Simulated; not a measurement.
Species: Cu+. Configuration: [Ar] 3d10 (the NIST ground configuration).

Calculated with a radial shooting solver on a logarithmic mesh with Libxc functionals: non-relativistic Kohn-Sham, PBE, spin-polarised, spherical densities, point nucleus.

Energy parts (hartree):
part                       energy
total                 -1639.99952
kinetic                1638.82020
electron-nucleus      -3917.28855
Hartree                 705.23812
exchange-correlation    -66.76928

Orbitals (lengths in bohr, moments of r in powers of bohr; <r^-3> diverges for s and p1/2; r(90%) holds 90 % of the orbital's charge):
orbital  occ.  eigenvalue (hartree)   <1/r>  <r^-3>     <r^2>  r(90%)
1s          2             -321.7412   28.51       -  0.003751  0.0942
2s          2             -38.51917   6.193       -   0.06713   0.369
2p          6             -33.80728   6.156   674.0   0.05290   0.339
3s          2              -4.39133   1.957       -    0.6049    1.09
3p          6              -2.92800   1.824   84.51    0.6752    1.17
3d         10              -0.50536   1.388   7.641     1.406    1.82
4s          0              -0.42585  0.4881       -     8.040    4.00
4p          0              -0.23780  0.3650   2.964     14.05    5.33

The highest occupied level is 3d at -13.752 eV. Summed over all electrons, <r^2> = 19.78 bohr^2, which gives a Langevin (diamagnetic) susceptibility term of -15.7 x 10^-6 cm^3/mol.

Cost: the run behind this took 5.2 s on one thread (processor not recorded).
